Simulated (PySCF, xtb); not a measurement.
Al(Cl)2(Me)(NH3) (CH6AlCl2N), SMILES N.[CH3][Al]([Cl])[Cl] (of its parts, which are bonded in the computed structure), neutral, multiplicity 1.

xtb with GFN2-xTB at its own geometry gives an orbital gap of 6.68 eV and a dipole moment of 5.81 D.

Coordinates come from a PBE0-D3(BJ)/def2-SVP optimisation. The structure was generated by enumeration; whether it is a known compound was not checked.

What does B3LYP/def2-TZVP in PySCF give? (The exact figures need the calculation; the answer reports its results.)

gap 7.03 eV (levels -7.71 and -0.69 eV), dipole 5.97 D.
